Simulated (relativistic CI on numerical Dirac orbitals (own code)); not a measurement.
**Sensitivity of the levels of Rf¹¹⁺ to α and to the nuclear radius**

These numbers are calculated, not measured: Dirac-Coulomb-Breit CI, separate exchange-only KLI orbitals for each configuration, derivatives by finite differences, unscaled Slater integrals, QED left out (own radial code, finite nucleus).

Configurations in the expansion (outside the closed core [Rn]): 5f7.

With x = (α/α₀)² − 1 an excitation energy changes as ω = ω₀ + qx; K = 2q/ω₀ is the relative enhancement. Terms are leading LS components, so labels can repeat. The field-shift factor is F = δν/δ⟨r²⟩ for the transition from the lowest level.

Lowest level 5f7 8S°_7/2.

| Level | ω₀ (cm⁻¹) | q (cm⁻¹) | F (GHz/fm²) |
| --- | --- | --- | --- |
| 5f7 8S°_7/2 | 25933.5 | -17340 | -1.57 |
| 5f7 6P°_5/2 | 39310.4 | -2276 | 5.17 |
| 5f7 6I°_9/2 | 42333.2 | -5985 | 4.43 |
| 5f7 6I°_7/2 | 42413.1 | 4546 | 7.78 |
| 5f7 6P°_3/2 | 46712.6 | 5911 | 8.84 |
| 5f7 6I°_17/2 | 47266.9 | -1892 | 6.46 |
| 5f7 6I°_11/2 | 49776.8 | 1560 | 7.92 |
| 5f7 6I°_13/2 | 52379.3 | 3131 | 8.79 |
| 5f7 6I°_9/2 | 53987.9 | 6082 | 9.93 |
| 5f7 6I°_15/2 | 54510.9 | 8934 | 10.9 |
| 5f7 4D°_7/2 | 57366.6 | 2895 | 9.45 |
| 5f7 4G°_5/2 | 60988.5 | 2509 | 9.89 |
| 5f7 6G°_11/2 | 64380.1 | 1868 | 10.1 |

At this charge energies of transitions that change n are usually good to better than 1 %, and those within a shell (Δn = 0) to a few per cent. Terms inside the open d or f shell come out 10 to 20 % too wide with unscaled integrals. Levels and lines within the n = 5 or 6 shells can be off by up to 10 % or somewhat more, and those that change n by about 2 %, since core polarisation is missing.

Which transition from the lowest level has the largest |K|?

5f7 8S°_7/2 at 25933.5 cm⁻¹, K = -1.34.
